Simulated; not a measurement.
Reactions of `[CH3][SnH2][SiH3]`.

Computed with an electronic-structure code on PBE0-D4/def2-TZVP structures; ΔE is electronic, products minus reactants. CCSD(T)/CBS adds triple-zeta CCSD(T) − MP2 to the extrapolated MP2 energy (def2 sets, frozen cores). This one scheme is used for every species, atoms too. Open shells (•) are unrestricted, without spin–orbit coupling. Elements past krypton have def2 core potentials. Bonds to Ge, Sb, Sn are less sure, by a few kJ/mol each and by 10 to 20 or more in all where they break to atoms, as the def2 sets lack core-valence functions. Scalar relativity is left out up to krypton. One conformer a species, not always the lowest. Close contacts that the SMILES don't draw, and that count in the energies: S···B 2.17 Å in `BC=S`.

(1) Order these by ΔE at CCSD(T)/CBS, lowest first. (Best estimate.)
A. `[CH3][SnH2][SiH3]` + `C=CCl` → `[CH3][SnH]([SiH3])[Cl]` + ethylene
B. `[CH3][SnH2][SiH3]` + tert-butanol → `COC(C)(C)C` + `[SiH3][SnH3]`
C. `[CH3][SnH2][SiH3]` + `O/C=C\F` → `[CH3][SnH2][SiH2]O` + `C=CF`
D. `[CH3][SnH2][SiH3]` → H• + `[CH3][SnH][SiH3]`•
E. `[CH3][SnH2][SiH3]` + `N#C[Si](F)(F)Cl` → `[CH3][SnH2][C]#N` + `F[Si](F)([SiH3])Cl`
F. `[CH3][SnH2][SiH3]` + `[CH3][SbH][CH3]` → `[CH3][Sb]([CH3])[SiH3]` + `[CH3][SnH3]`
G. `[CH3][SnH2][SiH3]` + `S=CBS` → `[CH3][SnH2][SiH2]S` + `BC=S`
H. `[CH3][SnH2][SiH3]` + `[SiH3][NH][GeH3]` → `[SiH3][N]([SiH3])[GeH3]` + `[CH3][SnH3]`

Largest T1 diagnostic: 0.021, for `BC=S`.

## Answers

(1) A (-161.0 kJ/mol), C (-147.0 kJ/mol), H (-30.2 kJ/mol), F (-4.3 kJ/mol), E (+18.3 kJ/mol), G (+31.8 kJ/mol), B (+79.9 kJ/mol), D (+334.3 kJ/mol).

Wall-clock times of runs on species here (6 to 18 atoms): PBE0-D4/def2-TZVP relaxation (22 runs), 2.9 s to 2.6 min each on 2 to 4 threads, plus one NVIDIA H100 GPU for one of the runs; PBE0-D4/def2-TZVP vibrational analysis (17 runs), 12 s to 6.4 min each on 2 to 4 threads. They ran on various AMD EPYC, Arm Neoverse and Intel Xeon processors (where recorded). Some hosts and some GPUs were shared, so the times are rough. The program was a development build.
